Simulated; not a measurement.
Results of a calculation; reference values are marked as such.
Am+, configuration [Rn] 5f7 7s1. Code: a radial shooting solver on a logarithmic mesh with Libxc functionals. Model: scalar-relativistic Kohn-Sham, revPBE, spin-polarised, spherical densities, point nucleus; open shells are filled with parallel spins first (spin-orbit coupling, left out, can overturn this in heavy ions).

Radial electron density D(r) = 4 pi r^2 rho(r):

| r (bohr) | D(r) (e/bohr) | spin D(r) |
|---|---|---|
| 0.002216 | 65.77 | 0.00133 |
| 0.003027 | 87.94 | 0.00167 |
| 0.004168 | 111.6 | 0.00190 |
| 0.00574 | 130.9 | 0.00179 |
| 0.007905 | 138.8 | 0.00115 |
| 0.0108 | 132.9 | 0.0000576 |
| 0.01487 | 122.2 | -0.000893 |
| 0.02048 | 128.0 | -0.000627 |
| 0.02798 | 159.8 | 0.000496 |
| 0.03853 | 188.1 | -0.000774 |
| 0.05306 | 171.0 | -0.00202 |
| 0.07307 | 149.4 | 0.0370 |
| 0.09983 | 176.1 | 0.225 |
| 0.1375 | 165.2 | 0.728 |
| 0.1893 | 114.8 | 1.40 |
| 0.2587 | 131.3 | 1.33 |
| 0.3562 | 103.7 | 0.218 |
| 0.4905 | 50.30 | 0.519 |
| 0.6755 | 42.05 | 3.72 |
| 0.9229 | 27.18 | 6.19 |
| 1.271 | 15.03 | 5.05 |
| 1.75 | 8.118 | 2.36 |
| 2.391 | 2.899 | 0.956 |
| 3.293 | 0.8112 | 0.530 |
| 4.535 | 0.2430 | 0.228 |
| 6.245 | 0.04302 | 0.0428 |
| 8.531 | 0.002772 | 0.00277 |

D(r) has 4 maxima, at r = 0.00803, 0.0404, 0.113, 0.278 bohr, and minima at 0.0164, 0.0713, 0.199 bohr, inside which lie 1.83, 10.80, 30.13 electrons.

Cost: the run behind this needed 0.45 s of wall time on one thread (processor not recorded).
